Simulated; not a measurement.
The gradient vanishes at this geometry of CH4AlN.

```xyz
7

N      0.7765     0.1732    -0.0640
Al     2.0574    -1.0747    -0.3909
C     -0.6667    -0.0128     0.0745
H      1.0342     1.1564     0.0487
H     -1.2415     0.5457    -0.6850
H     -1.0404     0.2902     1.0684
H     -0.9197    -1.0779    -0.0517
```
Charge 0, spin multiplicity 1.

**Question.** Is this stationary point a minimum or a saddle point for PBE/def2-TZVP, restricted? Give the evidence from the Hessian.

**Answer.** Minimum. Harmonic wavenumbers (cm⁻¹): 152, 183, 464, 632, 1012, 1071, 1086, 1322, 1404, 1432, 1466, 2920, 2963, 2998, 3425.
